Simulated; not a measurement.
Results of a calculation; reference values are marked as such.
V, 23 electrons, occupied as [Ar] 3d2 4s2 4p1 (not the ground configuration). Code: a radial shooting solver on a logarithmic mesh with Libxc functionals. Model: non-relativistic Kohn-Sham, XLYP, spin-polarised, spherical densities, point nucleus; open shells are filled with parallel spins first.

Unscreened Slater integrals over Kohn-Sham orbitals (hartree). They are taken over the spin-up orbitals.

F0(4p,4p): 0.22807
F2(4p,4p): 0.11715
F0(4p,4s): 0.25583
G1(4p,4s): 0.16076
F0(4p,3d): 0.29801
F2(4p,3d): 0.063923
G1(4p,3d): 0.027308
G3(4p,3d): 0.022372
F0(4p,3p): 0.30297
F2(4p,3p): 0.050132
G0(4p,3p): 0.011862
G2(4p,3p): 0.013623
F0(4s,4s): 0.29792
F0(4s,3d): 0.37518
G2(4s,3d): 0.047889
F0(4s,3p): 0.38433
G1(4s,3p): 0.024178
F0(3d,3d): 0.74292
F2(3d,3d): 0.34349
F4(3d,3d): 0.21369
F0(3d,3p): 0.81257
F2(3d,3p): 0.38400
G1(3d,3p): 0.47725
G3(3d,3p): 0.28867
F0(3p,3p): 0.90249
F2(3p,3p): 0.45300

Derived for the open shells (J is the average intra-shell exchange parameter used in DFT+U). 3d: Racah B = F2/49 - 5 F4/441 = 0.004587 hartree, C = 35 F4/441 = 0.01696 hartree, C/B = 3.70, F4/F2 = 0.622, J = (F2 + F4)/14 = 0.03980 hartree. 4p: J = F2/5 = 0.02343 hartree.

The run behind this took 0.23 s on one thread (processor not recorded).
